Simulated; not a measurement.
Born–Oppenheimer molecular dynamics of CH$_{5}$Cl$_{2}$Ga (9 atoms, charge 0, multiplicity 1). It starts at the highest image of a converged band. Of that band: Neighbouring images differ by up to 1.2 eV, so the band resolves the path poorly. A vibrational analysis at the climbing image gives one clearly imaginary mode, 1518i cm⁻¹: a first-order saddle point.

Method: RHF/def2-SVP.

- ensemble: NVE (velocity Verlet)
- time step: 0.5 fs
- steps asked: 200
- starting velocities drawn for: 300 K
- seed: 10776

First frame:

```xyz
9
Properties=species:S:1:pos:R:3
Ga -0.034 0.436 -0.171
Cl -0.009 -0.112 2.291
C 1.714 0.051 -0.970
H 1.921 -1.017 -0.895
H 1.720 0.330 -2.025
H 2.506 0.596 -0.456
Cl -1.954 -0.154 -0.955
H -0.236 1.891 0.711
H -0.178 1.236 1.579
```

Problem. What does the run give?

Solution. All steps were run.

```yaml
steps_done: 200
time_covered: 100 fs
mean_temperature_over_the_second_half: 1794 K
spread_of_the_potential_energy_over_the_second_half: 26.9 meV per atom
mean_potential_energy_of_the_second_half_above_the_start: -150.1 meV per atom
```

The conserved energy stayed within 0.21 meV per atom of its start (net change 0.052 meV per atom), so the integration is sound. The kinetic energy rose, since the run started high on the potential surface and went downhill. It ends in pieces (CH3Cl2Ga + H2), so much of that is their flight and rotation, not heat. A run of 0.1 ps of so small a system gives no equilibrium averages. The orbitals stay closed-shell, which can raise the energy where a bond breaks towards radicals; this wasn't checked here.

Problem. What happens to the structure?

Solution. Between its relaxed ends the band would form Ga1–H8, Cl2–H9 and break Ga1–Cl2, H8–H9. These pairs go: Ga1–H8 1.71 → 8.29 Å, Cl2–H9 1.53 → 9.68 Å, Ga1–Cl2 2.52 → 2.48 Å, H8–H9 1.09 → 0.76 Å. In the last frame they stand as before the step (other bonds may differ from the relaxed reactants and products). It ends as CH3Cl2Ga + H2. Pairs count as bonded within 1.25 times the sum of covalent radii (0.12 Å more for H–H). The details hang on the random start.

Problem. How do temperature and energy run in time?

Solution. 
```
time (fs)  T (K)  potential energy less start (eV)  conserved less start (meV/atom)
        0    300                             0.000                             0.00
        3    161                             0.127                             0.13
        6     83                             0.197                             0.13
        9    182                             0.108                             0.09
       12    244                             0.051                             0.09
       15    218                             0.075                             0.09
       18    386                            -0.077                             0.15
       21    798                            -0.450                             0.05
       24   1015                            -0.647                             0.01
       27   1125                            -0.746                             0.06
       30   1355                            -0.954                             0.07
       33   1526                            -1.109                             0.13
       36   1562                            -1.141                             0.14
       39   1699                            -1.265                             0.09
       42   1964                            -1.505                            -0.01
       45   2056                            -1.589                             0.02
       48   2022                            -1.557                             0.13
       51   2085                            -1.614                             0.11
       54   2064                            -1.596                             0.06
       57   1799                            -1.356                             0.07
       60   1583                            -1.161                             0.04
       63   1537                            -1.119                             0.04
       66   1524                            -1.107                             0.11
       69   1579                            -1.156                             0.20
       72   1865                            -1.415                             0.10
       75   2139                            -1.664                            -0.04
       78   2139                            -1.664                             0.01
       81   2084                            -1.614                             0.08
       84   2090                            -1.619                             0.10
       87   1951                            -1.493                             0.11
       90   1686                            -1.253                             0.12
       93   1542                            -1.123                             0.07
       96   1499                            -1.085                            -0.02
       99   1323                            -0.925                             0.06
```

The run took 3.5 min on 2 threads of Intel(R) Xeon(R) 6975P-C (Granite Rapids) (shared host), peak memory 0.26 GiB.
